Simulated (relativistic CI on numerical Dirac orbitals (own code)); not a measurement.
**Line list: Electric-dipole lines, Fl LXXXIV**

Method of calculation: Dirac-Coulomb-Breit CI, orbitals from a KLI potential per configuration, a model potential for QED, unscaled Slater integrals (own radial code, finite nucleus).

CI space (outside the closed core [Ar] 3d10): 4s2 4p, 4s2 4d, 4s 4p2, 4s2 4f, 4p3, 4s 4p 4d, 4s 4p 4f, 4p 4d2, 4s 4d2, 4p 4f2, 4p2 4d, 4s 4d 4f, 4p2 4f, 4s2 5s, 4s 4f2, 4p 4d 4f. Levels of other configurations are missing.

| λ vac (nm) | Lower | Upper | A (s⁻¹) | log gf | S velocity/length |
| --- | --- | --- | --- | --- | --- |
| 0.88456 | 4s 4p 4d 4F°_5/2 [12] | 4s 4d2 4F_5/2 [62] | 4.10e+13 | 0.46 | 1.01 |
| 0.88993 | 4s 4p2 4P_1/2 [2] | 4s 4p 4d 2P°_3/2 [14] | 6.50e+13 | 0.49 | 1.02 |
| 0.89084 | 4s 4p2 2D_3/2 [6] | 4s 4p 4d 2F°_5/2 [44] | 3.05e+13 | 0.34 | 1.02 |
| 0.89096 | 4s2 4p 2P°_1/2 [1] | 4s2 4d 2D_3/2 [8] | 5.73e+13 | 0.44 | 1.02 |
| 0.89424 | 4p3 2P°_3/2 [9] | 4p2 4d 2D_5/2 [59] | 3.39e+13 | 0.39 | 1.02 |
| 0.89514 | 4p3 2P°_3/2 [9] | 4p2 4d 2D_3/2 [58] | 5.83e+13 | 0.45 | 1.02 |
| 0.89653 | 4s 4p 4f 2G_9/2 [28] | 4s 4d 4f 4H°_11/2 [140] | 4.69e+13 | 0.83 | 1.05 |
| 0.89662 | 4s 4p2 2D_5/2 [5] | 4s 4p 4d 2F°_7/2 [42] | 3.80e+13 | 0.56 | 1.02 |
| 0.90128 | 4s 4p2 2D_5/2 [5] | 4s 4p 4d 4D°_5/2 [41] | 3.06e+13 | 0.35 | 1.02 |
| 0.90134 | 4s 4p 4f 2G_7/2 [24] | 4s 4d 4f 4H°_9/2 [131] | 5.01e+13 | 0.79 | 1.04 |
| 0.90422 | 4s 4p 4d 2P°_3/2 [14] | 4s 4d2 4F_5/2 [62] | 5.44e+13 | 0.60 | 1.03 |
| 0.94631 | 4s2 4d 2D_5/2 [11] | 4s 4p 4d 2D°_5/2 [57] | 3.76e+13 | 0.48 | 1.01 |
| 0.94842 | 4s2 4p 2P°_3/2 [3] | 4s 4p2 2P_3/2 [34] | 6.71e+13 | 0.56 | 1.01 |
| 0.95148 | 4s2 4p 2P°_1/2 [1] | 4s 4p2 2P_1/2 [7] | 4.53e+13 | 0.09 | 1.01 |
| 0.95407 | 4s2 4d 2D_3/2 [8] | 4s 4p 4d 2F°_5/2 [44] | 6.23e+13 | 0.71 | 1.02 |
| 0.95421 | 4s2 4p 2P°_1/2 [1] | 4s 4p2 2D_3/2 [6] | 2.59e+13 | 0.15 | 1.01 |
| 0.95658 | 4s 4p 4d 4F°_5/2 [12] | 4p2 4d 2G_7/2 [55] | 3.22e+13 | 0.55 | 1.02 |
| 0.95732 | 4s2 4f 2F°_7/2 [21] | 4s 4p 4f 2G_9/2 [98] | 4.18e+13 | 0.76 | 1.04 |
| 0.95788 | 4s2 4f 2F°_7/2 [21] | 4s 4p 4f 2F_7/2 [97] | 4.10e+13 | 0.65 | 1.00 |
| 0.96214 | 4s2 4d 2D_5/2 [11] | 4s 4p 4d 2F°_7/2 [51] | 3.93e+13 | 0.64 | 1.02 |

Terms are leading LS components. Brackets give the number of a level in order of energy, since labels repeat. The list gives strong lines, with weight on those to low levels, among the lowest 200 of 431 levels, so that lines to higher ones, which can be the strongest, are missing. Levels whose partners in the same complex of configurations lie outside the list can be far off, and so can their lines. Rates are taken at the computed energies, electric ones in the length gauge. A velocity-to-length ratio far from 1 marks an uncertain rate.

At this charge energies of transitions that change n are usually good to better than 1 %, and those within a shell (Δn = 0) to a few per cent.

LS names give the leading component of a level, which can be under half, so a name can repeat, a term be missing and a line seem to break the LS rules.

Cost: the calculation behind this needed 0.49 s of wall time on one thread (processor not recorded).
